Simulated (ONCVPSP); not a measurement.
# Plane-wave convergence, ONCV potential for lawrencium

ONCVPSP 4.0.1 input, shortened (lines: element, Z, core and valence counts, functional; n l f; lmax; l rc ep ncon nbas qcut; lloc lpopt rc5 dvloc0; l nproj debl; icmod fcfact rcfact), BLYP, fully relativistic:

```
  Lr 103.00   13    3  -106131      upf
    1    0    2.00
    2    0    2.00
    2    1    6.00
    3    0    2.00
    3    1    6.00
    3    2   10.00
    4    0    2.00
    4    1    6.00
    4    2   10.00
    4    3   14.00
    5    0    2.00
    5    1    6.00
    5    2   10.00
    5    3   14.00
    6    0    2.00
    6    1    6.00
    3
    0    2.10    0.00    4    8    4.40
    1    2.40    0.00    3    8    5.90
    2    1.95    0.02    4    8    5.30
    3    1.20    0.00    4    9   17.00
    4    5    0.95    0.00
    0    2    3.60
    1    3    2.70
    2    2    2.40
    3    2    3.70
    3    3.50    1.50
```

Open shells are filled in proportion to 2j + 1.

In the s channel the program set the typed energies aside and used -3.534, 0.050 Ha. In the p channel the program set the typed energies aside and used -1.877, 0.050, 2.750 Ha (j = l + 1/2; the other j can differ). In the d channel the program set the typed energies aside and used 0.050, 2.450 Ha (j = l + 1/2; the other j can differ).

For each optimised wave give the share of its norm inside rc, the residual kinetic energy above qcut (Ha) and the cutoffs (Ha) for errors of 10, 1, 0.1 and 0.01 mHa per electron.

```tsv
wave	norm inside rc	residual KE	10 mHa	1 mHa	0.1 mHa	0.01 mHa
6s	0.982	1.6e-04	3.8	5.5	15.1	40.0
s projector 2	0.060	6.0e-04	3.6	8.5	30.1	52.4
6p j=3/2	0.930	1.0e-07	5.1	6.7	10.1	13.4
p projector 2 j=3/2	0.084	3.4e-07	4.5	6.1	12.0	14.6
p projector 3 j=3/2	0.070	2.4e-05	6.9	11.8	15.7	22.1
6p j=1/2	0.983	2.4e-08	8.2	10.6	12.6	14.2
p projector 2 j=1/2	0.134	9.6e-08	6.7	8.9	10.7	12.1
p projector 3 j=1/2	0.076	1.7e-05	7.8	9.6	11.8	21.4
d projector 1 j=5/2	0.124	6.6e-05	5.3	7.1	12.6	52.4
d projector 2 j=5/2	0.051	3.0e-04	7.0	9.2	18.0	46.4
d projector 1 j=3/2	0.501	7.8e-05	6.2	8.3	12.5	53.8
d projector 2 j=3/2	0.053	2.5e-04	7.4	9.3	19.9	63.1
5f j=7/2	0.736	1.1e-08	77.9	93.9	107.4	118.8
f projector 2 j=7/2	0.030	2.8e-09	63.4	83.1	99.7	112.9
5f j=5/2	0.761	1.1e-08	79.5	95.1	108.4	119.7
f projector 2 j=5/2	0.030	3.3e-09	64.7	84.3	100.7	113.8
```

The occupied waves need 95 Ha and 108 Ha for 1 and 0.1 mHa. Note: ghosts flagged at negative energy: s at -281.9 eV, p3/2 at -57.8 eV; GHOST(+) flagged for p1/2 at 23.3 eV, d5/2 at 71.6 eV, d3/2 at 82.8 eV. A true bound ghost makes a file unfit for plane-wave use. 1 of 4 tests not solved or not reliable.

Cost: the ONCVPSP run behind this took 8.5 s on one thread (processor not recorded).
